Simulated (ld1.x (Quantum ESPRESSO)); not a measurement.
chromium: TM semilocal pseudisation with PBE, scalar-relativistic reference atom.

- Element: Cr (Z = 24)
- Generator: ld1.x (Quantum ESPRESSO) 7.5
- Type: norm-conserving Troullier–Martins (semilocal form)
- Functional: PBE
- Relativity: scalar-relativistic
- Frozen core: [Ar]
- Valence charge: 6
- Reference configuration: 3d5 4s1 4p0
- Partial waves: 4s (bound): rc 2.95 bohr; 4p (bound, empty): rc 2.65 bohr; 3d (bound): rc 2.25 bohr
- Local potential: the d channel
- Core correction: none

All-electron outer shells of the reference configuration (PBE, scalar-relativistic, ld1.x):

```tsv
shell	level (eV)	outermost node (bohr)	outermost maximum (bohr)
3s	-73.99	0.36	0.78
3p	-45.44	0.33	0.80
4s	-4.01	1.12	2.74
3d	-2.91	–	0.84
4p	-0.99	1.25	3.94
```

Problem. Does the generator finish with these settings?

Solution. Yes, a potential is produced and its reference levels are reproduced.

Problem. Estimate the cutoffs (Ry, on a coarse ladder) from which the occupation-weighted sum of valence levels, in a spherical-Bessel basis at the reference potential, stays within 10 and 1 mRy of its value at 400 Ry.

Solution. 50 Ry and 60 Ry.

Problem. Which valence shell sets the plane-wave cutoff?

Solution. 3d: its level needs 50 Ry to come within 1 mRy, against 12 Ry for 4s.

Problem. Tests: 3d5 4s0 4p0; 3d4 4s0 4p0; 3d3 4s0 4p0; 3d5.5 4s0.5 4p0; 3d4 4s2 4p0; 3d2 4s0 4p0; 3d5 4s0.5 4p0. Which has the largest error in its energy relative to the reference configuration, and how large is it?

Solution. 3d2 4s0 4p0, with +440 meV (all-electron minus pseudo) on +102.06 eV.

The run behind this needed 1.2 s of wall time on one thread (processor not recorded).
